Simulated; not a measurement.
Ideal-gas functions of `[AlH]1[SiH2][GaH][S]1` at 500 K and 1 bar, from a frequency run at PBE0-D4/def2-TZVP.

Molar mass 160.89 g/mol, point group C1 (symmetry number 1), electronic degeneracy 1, moments of inertia 203.353, 218.869, 416.035 u Å². Harmonic wavenumbers (cm⁻¹, unscaled): 17, 206, 294, 320, 351, 397, 401, 422, 474, 530, 566, 594, 634, 905, 1925, 1967, 2189, 2203.

Use S(trans) = R[1.5 ln M + 2.5 ln T − 1.1517]; rotational temperatures θ = 24.2544 K / I; S(rot) = R[ln(√π/σ · √(T³/θAθBθC)) + 1.5]; for each mode x = 1.438777 ν̃/T, S = R[x/(eˣ − 1) − ln(1 − e⁻ˣ)] and H = RT x/(eˣ − 1); 1 cm⁻¹ = 0.0119627 kJ/mol; R = 8.31446 J/(mol·K).

Problem. By hand: the entropy, in J/(mol·K).

Solution. Translation 183.0. Rotation: θ = 0.1193, 0.1108, 0.0583 K, giving 124.5. Vibration, mode by mode: 33.41, 12.78, 9.95, 9.29, 8.58, 7.65, 7.57, 7.19, 6.35, 5.57, 5.12, 4.80, 4.38, 2.37, 0.21, 0.19, 0.11, 0.11, in all 125.6. Electronic 0.0. Sum 433.1 J/(mol·K).

Problem. By hand: H − E and G − E in kJ/mol, counted from the electronic energy.

Solution. Zero-point energy ½ × 14395 × 0.0119627 = 86.1; thermal vibration 30.8; translation, rotation and pV give 4 RT = 16.6. H − E = 133.5 kJ/mol, and G − E = 133.5 − 500 × 433.1/1000 = -83.1 kJ/mol.

Vibration gives 29 % of the entropy, 33.4 J/(mol·K) of it from the mode under 150 cm⁻¹: soft modes count most, and the harmonic formula is weakest for them. The sum counts one conformer and one mirror image; others add a mixing term.

Wall times of runs on this molecule (8 atoms): PBE0-D4/def2-TZVP relaxation, 47 s; PBE0-D4/def2-TZVP vibrational analysis, 4.1 min. They ran on 2 threads of Arm Neoverse V1. The hosts were shared, so the times are rough. The program was a development build.
